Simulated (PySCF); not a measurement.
**Computed properties of B2(mu-H)2(H)4 (B2H6), SMILES B.B (of the two monomers; the molecule is their bridged dimer), neutral, multiplicity 1**

B2(mu-H)2(H)4 (B2H6), SMILES B.B (of the two monomers; the molecule is their bridged dimer), neutral, multiplicity 1. Coordinates come from a PBE0-D3(BJ)/def2-TZVP optimisation. The isomer is the one that the SMILES or the coordinates give; other isomers of the formula were not compared. The values are those of a single conformer. All values are computed for the isolated molecule unless a solvent is named; none is compared with measurement here.

**Structure.** The optimised structure has D2h symmetry. All 18 harmonic modes at PBE0-D3(BJ)/def2-TZVP (PySCF) are real, so it is a minimum.

**Vibrations.** The strongest infrared lines (harmonic, unscaled, degenerate partners summed) lie at 1725 cm⁻¹ (405 km/mol, H 94 %), 2715 cm⁻¹ (157 km/mol, H 88 %, B 12 %), 2606 cm⁻¹ (140 km/mol, H 96 %). The softest mode is at 328 cm⁻¹ and the zero-point energy is 39.4 kcal/mol.

**Electronic structure.** B3LYP/def2-TZVPD (PySCF) places the frontier levels at -9.05 and -1.14 eV, a gap of 7.91 eV, and gives a dipole moment of 0.00 D and a mean polarisability of 33.8 bohr³. PBE/def2-TZVPD (PySCF) at the same geometry gives -7.81 and -1.97 eV, so its gap is 2.07 eV narrower. An orbital gap is neither the optical nor the fundamental gap.

**Excitations.** TDDFT-M06-2X/def2-TZVPD (PySCF) has S1 at 6.74 eV (184 nm, f = 0.000, dark); the most intense of the 10 singlets computed lies at 9.91 eV (f = 0.34). T1 (TDA) is at 6.45 eV. No vertical singlet excitation falls in the visible range (under 3.1 eV).

**NMR.** GIAO shifts at HF/pcSseg-2 (PySCF) (non-relativistic, atoms alike by connectivity averaged): ¹H from -0.8 to 4.0 ppm against TMS; ¹¹B at 4.9 ppm against BF3.
